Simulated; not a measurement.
Species: Md92+. Configuration: [He] 2s2 2p5. All-electron calculation, non-relativistic Kohn-Sham, LDA (Slater exchange, Perdew-Wang correlation), spin-unpolarised, spherical densities, point nucleus; relativity is left out, which matters for an element this heavy. Program: a radial shooting solver on a logarithmic mesh with Libxc functionals.

Radial electron density D(r) = 4 pi r^2 rho(r):

r (bohr),D(r) (e/bohr)
0.0007654,4.574
0.0009499,6.788
0.001179,9.983
0.001463,14.52
0.001816,20.83
0.002254,29.37
0.002797,40.54
0.003472,54.51
0.004309,70.94
0.005348,88.72
0.006637,105.7
0.008237,118.7
0.01022,124.6
0.01269,121.6
0.01575,111.6
0.01954,101.1
0.02426,98.46
0.0301,107.9
0.03736,122.9
0.04637,127.9
0.05755,109.8
0.07142,72.40
0.08864,34.33
0.11,10.85
0.1365,2.080
0.1695,0.2155
0.2103,0.01043
0.261,0.0001970

D(r) has 2 maxima, at r = 0.0106, 0.0442 bohr, and minima at 0.0229 bohr, inside which lie 2.16 electrons.

Run time: the run behind this took 0.03 s on one thread (processor not recorded).
